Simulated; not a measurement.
Reactions of `C[NH][GeH2][Cl]`.

Isolated molecules relaxed with PBE0-D4/def2-TZVP; ΔE leaves out vibrations. CCSD(T)/CBS is the MP2 limit (def2-TZVPP, def2-QZVPP) plus CCSD(T) − MP2 in def2-TZVPP, frozen cores. This one scheme is used for every species, atoms too. No spin–orbit coupling; open shells (•) take unrestricted orbitals. Spin–orbit coupling would lower the free atoms: a little for C, Cl; clearly for Ge. For Ge outer-core shells are correlated without core-valence functions, so the limit isn't a true one: a few kJ/mol of doubt a bond, and 10 to 20 or more in all where bonds break to atoms. Scalar relativity is left out up to krypton. Each species was taken in one conformer, which may not be the lowest.

Task: Order these by ΔE at CCSD(T)/CBS, lowest first. (Best estimate.)
A. `C[NH][GeH2][Cl]` + `O[SiH](S)Cl` → `O[SiH](Cl)[S][GeH2][Cl]` + CH₃NH₂
B. `C[NH][GeH2][Cl]` → `[CH3]`• + `[NH][GeH2][Cl]`•
C. `C[NH][GeH2][Cl]` + `N=CS` → `S/C=[N]/[GeH2][Cl]` + CH₃NH₂
D. `C[NH][GeH2][Cl]` → `[Cl][GeH2]`• + `C[NH]`•
E. `C[NH][GeH2][Cl]` → C• + Cl• + Ge• + 6 H• + N•
F. `C[NH][GeH2][Cl]` → `[CH3][GeH]([NH2])[Cl]`
G. `C[NH][GeH2][Cl]` + H₂ → `C[NH][GeH3]` + HCl
H. `C[NH][GeH2][Cl]` → `[Cl][GeH3]` + `C=N`

Result: F (-19.8 kcal/mol), A (-8.7 kcal/mol), C (+1.9 kcal/mol), G (+17.6 kcal/mol), H (+34.7 kcal/mol), D (+90.0 kcal/mol), B (+95.9 kcal/mol), E (+781.7 kcal/mol).

Largest T1 diagnostic: 0.014, for `N=CS`.

Wall times of runs on species here (2 to 10 atoms): PBE0-D4/def2-TZVPP single point (16 runs), 0.05 to 9.1 s each on 2 to 4 threads, plus one NVIDIA H100 GPU for one of the runs; PBE0-D4/def2-TZVP vibrational analysis (14 runs), 0.15 s to 2.8 min each on 2 to 4 threads. They ran on various AMD EPYC, Arm Neoverse and Intel Xeon processors (where recorded). Some hosts and some GPUs were shared with other jobs. The program was a development build.
